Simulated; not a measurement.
He, 2 electrons, occupied as [He].

Method: Dirac Kohn-Sham, LDA (Slater exchange, Perdew-Wang correlation), spin-unpolarised, spherical densities, point nucleus; computed with a radial shooting solver on a logarithmic mesh with Libxc functionals.

Energy parts (hartree):
part                    energy
total                 -2.83459
kinetic                2.76778
electron-nucleus      -6.62547
Hartree                1.99598
exchange-correlation  -0.97288

Orbitals (lengths in bohr, moments of r in powers of bohr; <r^-3> diverges for s and p1/2):
orbital,occ.,eigenvalue (hartree),<r^-3>,<r^2>,small-component weight
1s1/2,2,-0.57027,-,1.287,3.68e-05

The highest occupied level is 1s1/2 at -15.518 eV. For comparison, the ionisation energy in NIST's Atomic Spectra Database is 24.587 eV (measured). In exact Kohn-Sham theory the highest level is minus the ionisation energy, but local and semilocal functionals leave it too shallow, through self-interaction and a potential that decays too fast; potentials with the right tail come closer.

Time and hardware: the calculation behind this took 0.03 s on one thread (processor not recorded).
